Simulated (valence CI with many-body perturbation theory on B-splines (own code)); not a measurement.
**Questions on Ac LXXXIII**

Calculated by valence CI with perturbative core correlation (CI+MBPT): five valence electrons over a frozen Dirac-Fock core [He], a basis of 11 s, 11 p, 10 d, 8 f, 5 g, 2 h functions for each j, with the one-electron correlation potential Σ1, the two-electron term Σ2, the three-electron term Σ3, Breit, model QED; selected CI, second order for the rest, scaled by the run's own slope (own B-spline code, finite nucleus).

The last digits are not significant, and no measured levels were compared; by estimate large intervals hold to a few tenths of a per cent, small ones and those within an open d or f shell to about a per cent. Among the levels kept, up to 8600 cm⁻¹ of a level comes from second order outside the variational space, and about a tenth of that is noise between levels of different J, which matters for small intervals.

Levels are named by their leading jj configuration (3d3/2^4 stands for four electrons in 3d with j = 3/2), which in mixed levels can hold well under half, so a name can repeat and another be missing.

Rates and lifetimes use the calculated energies. Strong lines usually hold to 10 to 20 %, long lifetimes can be off by a factor of two.

(1) What is the ground level?

(2) What is the ionisation energy?

(3) Name the longest-lived excited levels whose lifetime is computed, and their main decay.

(4) Where does the other parity begin?

(5) Among levels below 1588.8 Ry, which E1 lines absorb most strongly from the ground level?

Answers

(1) (2s^2 2p1/2^2 2p3/2) J=3/2, composition 49 % 2s2 2p3 2P° + 28 % 2s2 2p3 2D° + 23 % 2s2 2p3 4S°, g = 1.288.

(2) 24758 eV; NIST lists 24760 ± 170 eV (theoretical).

(3) (2s^2 2p1/2 2p3/2^2) J=5/2 at 247.7 Ry lives 16.9 ps, mostly by M1 to (2s^2 2p1/2^2 2p3/2) J=3/2; (2s^2 2p1/2 2p3/2^2) J=1/2 at 253.1 Ry lives 5.63 ps, mostly by M1 to (2s^2 2p1/2^2 2p3/2) J=3/2; (2s^2 2p1/2 2p3/2^2) J=3/2 at 246.1 Ry lives 3.02 ps, mostly by M1 to (2s^2 2p1/2^2 2p3/2) J=3/2.

(4) At (2s 2p1/2^2 2p3/2^2) J=5/2, 280.8 Ry.

(5) to (2s^2 2p1/2^2 3d5/2) J=5/2 at 0.08742 nm, f = 0.545; to (2s^2 2p1/2 2p3/2 3d3/2) J=5/2 at 0.07147 nm, f = 0.476; to (2s^2 2p1/2 2p3/2 3d3/2) J=3/2 at 0.07145 nm, f = 0.283.

The run behind this took 2.4 min of wall time on one thread of Arm Neoverse V1. The host was shared with other jobs.
